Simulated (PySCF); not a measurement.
Cl2Hg, singlet, at a GFN2-xTB geometry (such geometries of metal compounds can be far from the true shape) (core potentials on Hg).

PySCF was given this input:
```python
from pyscf import gto, scf, solvent

mol = gto.Mole()
mol.atom = '''
    Hg    0.000000    0.000000    0.000000
    Cl   -0.000000   -0.000000   -2.301271
    Cl    0.000000    0.000000    2.301271
'''
mol.basis = 'def2-svp'
mol.ecp = {'Hg': 'def2-svp'}
mol.charge = 0
mol.spin = 0
mol.verbose = 3
mol.build()

mf = scf.RHF(mol)
mf = mf.ddCOSMO()
mf.with_solvent.eps = 19.264
mf.kernel()
mf.analyze()
```

**Question.** Predict the number of basis functions from HF/def2-SVP, ddCOSMO(2-propanol) (PySCF).

**Answer.** 68

**Question.** Estimate the dipole moment that HF/def2-SVP, ddCOSMO(2-propanol) returns for this input.

**Answer.** 0.00 D

**Question.** Give the total energy at the level HF/def2-SVP, ddCOSMO(2-propanol).

**Answer.** -1071.354378 Ha

**Question.** Give the HOMO energy at the level HF/def2-SVP, ddCOSMO(2-propanol).

**Answer.** -10.57 eV

**Question.** What is the computed nuclear repulsion energy (HF/def2-SVP, ddCOSMO(2-propanol))?

**Answer.** 189.5938 Eh

**Question.** Estimate the HOMO-LUMO gap that HF/def2-SVP, ddCOSMO(2-propanol) returns for this input.

**Answer.** 13.81 eV
